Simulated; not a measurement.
Z-matrix (Å, degrees):
```
C
C 1 1.524
N 1 1.433 2 115.4
H 1 1.095 2 107.3 3 -123.3
H 1 1.095 2 107.3 3 123.3
Se 2 1.950 1 116.1 3 -180.0
O 2 1.192 1 124.3 3 0.0
H 3 1.012 1 110.5 2 58.7
H 3 1.012 1 110.5 2 -58.8
H 6 1.469 2 95.0 1 -0.0
```

Charge 0, multiplicity 1.

Question: List the PBE0/def2-TZVPP orbital energies in eV. (An estimate is asked.)

Answer: Computed: Occupied: -12361.96, -1584.76, -1421.79, -1421.76, -1421.71, -523.10, -391.34, -281.56, -279.67, -215.18, -158.77, -158.67, -158.50, -58.78, -58.76, -58.61, -58.53, -58.51, -30.18, -25.43, -21.22, -19.45, -15.56, -14.70, -13.73, -13.27, -12.22, -11.99, -10.73, -10.33, -8.31, -7.38, -7.22. Lowest empty: -0.76, -0.20, 0.70, 1.05, 2.17, 2.34, 3.59, 3.97.
